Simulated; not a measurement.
Th, 90 electrons, occupied as [Rn] 6d2 7s2. Calculated with a radial shooting solver on a logarithmic mesh with Libxc functionals: Dirac Kohn-Sham, LDA (Slater exchange, Perdew-Wang correlation), spin-unpolarised, spherical densities, point nucleus; open shells are shared between the two j in proportion to 2j + 1.

Spin-orbit splittings of the eigenvalues, e(l+1/2) - e(l-1/2), with zeta = 2 splitting/(2l+1) and mean radii in bohr:

shell  occ.  splitting (eV)  zeta (eV)  <r> j=l-1/2  <r> j=l+1/2
2p        6            3431       2288      0.04747      0.05743
3p        6           785.8      523.9       0.1431       0.1611
3d       10           161.3      64.51       0.1390       0.1444
4p        6           202.8      135.2       0.3304       0.3667
4d       10           37.49      15.00       0.3645       0.3755
4f       14           9.560      2.731       0.3677       0.3732
5p        6           46.77      31.18       0.7282       0.8080
5d       10           6.867      2.747       0.9139       0.9425
6p        6           7.942      5.294        1.717        1.946
6d        2          0.5245     0.2098        3.052        3.226

Time and hardware: the calculation behind this needed 0.19 s of wall time on one thread (processor not recorded).
